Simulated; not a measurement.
Gas-phase electronic energies from the program, PBE0-D4/def2-TZVP geometries. CCSD(T)/CBS adds triple-zeta CCSD(T) − MP2 to the extrapolated MP2 energy (def2 sets, frozen cores). Functionals use def2-TZVPP. B3LYP here is the variant with VWN-RPA as its local correlation; programs differ in this. def2 core potentials past Kr. For Sb outer-core shells are correlated without core-valence functions, which leaves a few kJ/mol of doubt a bond. Each species was taken in one conformer, which may not be the lowest.

Reaction (formal exchange of groups at the Sb–C bond): `[CH3][SbH2]` + `CCCC(=O)N(C)C` → `CC[CH2][SbH2]` + dimethylacetamide

`[CH3][SbH2]`:

Z-matrix (Å, degrees):
```
C
Sb 1 2.162
H 1 1.088 2 111.0
H 1 1.090 2 108.7 3 120.8
H 1 1.090 2 108.7 3 -120.8
H 2 1.711 1 94.2 3 -45.5
H 2 1.711 1 94.2 3 46.1
```

`CCCC(=O)N(C)C`:

Cartesian coordinates in Å:
```
C -0.620 2.754 -1.714
C -0.964 1.304 -1.422
C -0.065 0.710 -0.354
C -0.401 -0.739 -0.056
O -1.305 -1.306 -0.643
N 0.348 -1.375 0.890
C 1.430 -0.783 1.628
C 0.064 -2.752 1.207
H -1.275 3.169 -2.483
H -0.725 3.378 -0.820
H 0.411 2.858 -2.066
H -0.885 0.703 -2.330
H -2.004 1.215 -1.101
H -0.143 1.298 0.568
H 0.984 0.782 -0.668
H 1.590 0.252 1.340
H 1.225 -0.810 2.705
H 2.363 -1.333 1.454
H -0.769 -3.085 0.593
H -0.197 -2.857 2.265
H 0.938 -3.381 1.007
```

`CC[CH2][SbH2]`:

Cartesian coordinates in Å:
```
C 1.133 1.357 0.474
C 0.402 0.026 0.375
C -0.687 0.039 -0.682
Sb -1.796 -1.810 -0.908
H 0.444 2.167 0.730
H 1.913 1.329 1.239
H 1.608 1.617 -0.477
H 1.118 -0.771 0.152
H -0.035 -0.227 1.346
H -0.274 0.264 -1.670
H -1.432 0.812 -0.471
H -2.006 -2.018 0.779
H -0.388 -2.785 -0.887
```

`CC(=O)N(C)C`:

```xyz
15

C    -0.371    1.594    1.172
C     0.521    0.411    0.870
O     1.500    0.182    1.558
N     0.185   -0.375   -0.192
C     1.005   -1.516   -0.512
C    -0.954   -0.172   -1.045
H     0.045    2.095    2.042
H    -1.395    1.285    1.394
H    -0.405    2.299    0.338
H     1.825   -1.565    0.200
H     0.418   -2.440   -0.455
H     1.407   -1.428   -1.527
H    -1.513    0.713   -0.755
H    -0.638   -0.050   -2.087
H    -1.631   -1.033   -1.001
```

Is it downhill or uphill in electronic energy at CCSD(T)/CBS, and by how much? (An estimate is asked.)

The calculation gave: Uphill: ΔE = +0.03 eV.

What do these levels give: r2SCAN-D4, B3LYP-D4, ωB97M-V, r2SCAN, HF/def2-QZVPP, HF/CBS(def2)? (Estimate.)

The program gave: r2SCAN-D4 0.05, B3LYP-D4 0.03, ωB97M-V 0.06, r2SCAN 0.05, HF/def2-QZVPP 0.07, HF/CBS(def2) 0.07 eV.

Largest T1 diagnostic among the species: 0.013.

Wall times of runs on species here (7 to 21 atoms): PBE0-D4/def2-TZVPP single point (4 runs), 2.6 to 11 s each on 2 to 4 threads, plus one NVIDIA H100 GPU for 2 of the runs; B3LYP-D4/def2-TZVPP single point (4 runs), 2.4 to 9 s each on 2 to 4 threads, plus one NVIDIA H100 GPU for 2 of the runs; MP2/def2-QZVPP single point (4 runs), 10 to 29 s each on 2 to 4 threads, plus one NVIDIA H100 GPU for 2 of the runs; PBE0-D4/def2-TZVP vibrational analysis (2 runs), 37 s to 5.4 min each on 2 threads, plus one NVIDIA H100 GPU for one of the runs. They ran on AMD EPYC 7R13 or Intel Xeon Platinum 8259CL (where recorded). Some hosts and some GPUs were shared, and the program was a development build.
